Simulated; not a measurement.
Reactions of C₂H₆BBrO₂, SMILES `COB(Br)OC`.

Gas-phase electronic energies from the program, PBE0-D4/def2-TZVP geometries. CBS: MP2 limit from def2 TZ/QZ plus the TZ coupled-cluster correction, frozen cores. This one scheme is used for every species. DFT in def2-TZVPP. Triplets are unrestricted, without spin–orbit coupling. For Br, Ga outer-core shells are correlated without core-valence functions, which leaves a few kJ/mol of doubt a bond. Scalar relativity is left out up to krypton. One conformer a species, not always the lowest.

```
                                                              reaction  CCSD(T)/CBS(def2) (eV)
`COB(Br)OC` + `[OH][Ga]([SH])[SH]` → `COB(O)OC` + `[SH][Ga]([SH])[Br]`                       ?
                          `COB(Br)OC` → `[CH2]` (triplet) + `COB(O)Br`                    3.97
                                  `COB(Br)OC` + H₂S → `COB(S)OC` + HBr                    0.19
                         `COB(Br)OC` + `B1CN1` → `CB1CN1` + `COB(O)Br`                   -1.05
                                  `COB(Br)OC` + H₂O → `COB(O)OC` + HBr                   -0.40
                         `COB(Br)OC` + `BBCC` → `BB(C)CC` + `COB(O)Br`                       ?
         `COB(Br)OC` + `CC(C)[SiH2]Cl` → `COB(Br)C(C)C` + `CO[SiH2]Cl`                    0.25
                   `COB(Br)OC` + `COB(O)Br` → `COB(Br)Br` + `COB(O)OC`                       ?
                                 `COB(Br)OC` + HCl → `COB(Cl)OC` + HBr                   -0.06
                     `COB(Br)OC` + `CC(O)Cl` → `COB(C)Br` + `COC(O)Cl`                    1.30
```

(1) Fill in the missing values. (Best estimate.)

Largest T1 diagnostic: 0.013, for `B1CN1`.

Results:

(1) Computed: `COB(Br)OC` + `[OH][Ga]([SH])[SH]` → `COB(O)OC` + `[SH][Ga]([SH])[Br]`: -1.21 eV; `COB(Br)OC` + `BBCC` → `BB(C)CC` + `COB(O)Br`: -1.01 eV; `COB(Br)OC` + `COB(O)Br` → `COB(Br)Br` + `COB(O)OC`: +0.12 eV.

Wall times of runs on species here (2 to 17 atoms): PBE0-D4/def2-TZVPP single point (23 runs), 0.2 to 7.5 s each on 2 to 4 threads, plus one NVIDIA H100 GPU for 3 of the runs; PBE0-D4/def2-TZVP vibrational analysis (19 runs), 0.8 s to 5.1 min each on 2 to 4 threads, plus one NVIDIA H100 GPU for one of the runs. They ran on various AMD EPYC, Arm Neoverse and Intel Xeon processors (where recorded). Some hosts and some GPUs were shared with other jobs. The program was a development build.
